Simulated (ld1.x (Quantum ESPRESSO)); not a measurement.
## Pseudopotential generation for Rn: PAW, PBE, scalar-relativistic.

ld1.x (Quantum ESPRESSO) 7.5 input, shortened:

```
&input
   title='Rn', zed=86., rel=1, dft='PBE', iswitch=3,
   config='[Xe] 4f14 5d10 6s2 6p5.5 6d-2'
 /
 &inputp
   pseudotype=3, lpaw=.true., tm=.true., lloc=-1, rcloc=0.90,
   nlcc=.true., new_core_ps=.true., rcore=0.95,
   which_augfun='BESSEL', rmatch_augfun=0.80
 /
6
6S  1  0   2.00   0.00  1.15  1.40  0.0
6S  1  0   0.00   0.70  1.15  1.40  0.0
6P  2  1   5.50   0.00  1.10  1.15  0.0
6P  2  1   0.00  -0.25  1.10  1.15  0.0
6D  3  2  -2.00   0.15  1.15  1.55  0.0
6D  3  2  -2.00   2.15  1.15  1.55  0.0
 &test
   configts(1)='6s2 6p5.5'
 /
```

All-electron outer shells of the reference configuration (PBE, scalar-relativistic, ld1.x):

| shell | level (eV) | outermost node (bohr) | outermost maximum (bohr) |
| --- | --- | --- | --- |
| 5d | -50.80 | 0.48 | 0.94 |
| 6s | -26.21 | 0.90 | 1.64 |
| 6p | -11.72 | 1.04 | 2.06 |

Task: Does the generator finish with these settings?

Result: No. ld1.x (Quantum ESPRESSO) 7.5 stopped with "new_paw_hamiltonian: negative rho": the spherical valence density built from the smooth waves and the augmentation charge turned negative at some radius.

Time and hardware: the run behind this lasted 0.15 s of wall time on one thread (processor not recorded).
